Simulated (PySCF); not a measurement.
# L and K shells in Cu(py)(CN)

Compound: Cu(py)(CN), C₆H₅CuN₂ (singlet state).
Structure used (PBE0-D3(BJ)/def2-SVP), in Å, numbered top down from 1:
```xyz
14
C6H5CuN2 angstrom
Cu     0.0307   -0.0080   -2.4142
N      0.0021    0.0009   -0.4862
C      0.8470    0.7793    0.2065
C      0.8596    0.8124    1.5951
C     -0.0373    0.0084    2.2938
C     -0.9142   -0.7995    1.5743
C     -0.8623   -0.7739    0.1865
H      1.5346    1.3947   -0.3786
H      1.5658    1.4621    2.1146
H     -0.0526    0.0112    3.3861
H     -1.6348   -1.4466    2.0772
H     -1.5328   -1.3927   -0.4146
C      0.0690   -0.0328   -4.2666
N      0.1058   -0.0594   -5.4307
```

Level of theory: delta-SCF UKS SCAN, pcX-2 on the ionised atom (unc-x2c-TZVPall on a metal), pcseg-1 elsewhere, spin-free X2C (PySCF 2.14.0). Each binding energy is the total energy of the core-ionised species, with the hole localised on one atom, minus that of the ground state; both are solved self-consistently, so orbital relaxation is included. 2p3/2 and 2p1/2 are the ΔSCF energy of one spin-free 2p hole plus the eigenvalues of a spin–orbit and ligand-field matrix of the shell. The splitting includes the ligand field, and 2p3/2 is the mean of two sublevels.

Give the 2p3/2 and 2p1/2 binding energies and the splitting.

```json
{"atom": "Cu1", "environment": "copper bonded to C and N", "2p3/2 (eV)": "938.04", "2p1/2 (eV)": "958.71", "splitting (eV)": "20.67", "mean of the shell (eV)": "944.93"}
```

And the 1s levels of the other atoms?

C13 (carbon bonded to Cu and N) 289.58 eV; C5 (carbon bonded to 2 C and H) 291.71 eV; C4/C6 (carbon bonded to 2 C and H) 291.77 eV; C3/C7 (carbon bonded to C, N and H) 292.41 eV; N14 (nitrogen bonded to C) 402.86 eV; N2 (nitrogen bonded to 2 C and Cu) 406.76 eV.

Atoms equivalent by their bonding share one computed value, that of the first of them. The unrestricted hole states depart most from a pure doublet (⟨S²⟩ = 0.75; over 0.85 named) for C 1s of C3/C7 (0.87), C 1s of C4/C6 (0.89) and C 1s of C5 (0.95), which makes these values less certain. Satellites of the metal's 2p lines aren't described. Isolated species at its PBE0-D3(BJ)/def2-SVP geometry, gas phase. Metal 2p energies of this one-determinant scheme are less reliable than its 1s energies.

The PySCF run behind this (14 atoms in its input) took 4.9 min of wall time on one thread of Intel Xeon at 2.5 GHz, with a peak memory of 1 GiB. The host was shared with other jobs, which can slow a run.
